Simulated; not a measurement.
Values are calculated unless marked as measured or tabulated.
Species: Hs IV. Configuration: [Rn] 5f14 6d4 7s1 (the NIST ground configuration). Code: a radial shooting solver on a logarithmic mesh with Libxc functionals. Model: Dirac Kohn-Sham, LDA (Slater exchange, Perdew-Wang correlation), spin-unpolarised, spherical densities, finite nucleus; open shells are shared between the two j in proportion to 2j + 1; Fermi nuclear charge, rms radius 5.97 fm (estimated from 0.836 A^(1/3) + 0.57 fm).

Unscreened Slater integrals over Kohn-Sham orbitals (cm^-1). Large and small components are both included. Empty in this configuration: 7p1/2.

integral          value
F0(6d5/2,6d5/2)  106960
F2(6d5/2,6d5/2)   57606
F4(6d5/2,6d5/2)   38739
F0(6d5/2,7s1/2)   91531
G2(6d5/2,7s1/2)   34472
F0(6d5/2,6d3/2)  109780
F2(6d5/2,6d3/2)   58928
G2(6d5/2,6d3/2)   58674
G4(6d5/2,6d3/2)   39482
F0(6d5/2,6p3/2)  121450
F2(6d5/2,6p3/2)   60683
G1(6d5/2,6p3/2)   69632
G3(6d5/2,6p3/2)   43835
F0(6d5/2,7p1/2)   83323
G3(6d5/2,7p1/2)   21001
F0(7s1/2,7s1/2)   83082
F0(7s1/2,6d3/2)   92983
G2(7s1/2,6d3/2)   31192
F0(7s1/2,6p3/2)   98611
G1(7s1/2,6p3/2)   15275
F0(7s1/2,7p1/2)   77340
G1(7s1/2,7p1/2)   52498
F0(6d3/2,6d3/2)  112910
F2(6d3/2,6d3/2)   60742
F0(6d3/2,6p3/2)  126070
F2(6d3/2,6p3/2)   64777
G1(6d3/2,6p3/2)   77693
G3(6d3/2,6p3/2)   48791
F0(6d3/2,7p1/2)   84354
G1(6d3/2,7p1/2)   25095
F0(6p3/2,6p3/2)  146920
F2(6p3/2,6p3/2)   80650
F0(6p3/2,7p1/2)   88343
G2(6p3/2,7p1/2)  8357.7
F0(7p1/2,7p1/2)   72934

The run behind this needed 0.29 s of wall time on one thread (processor not recorded).
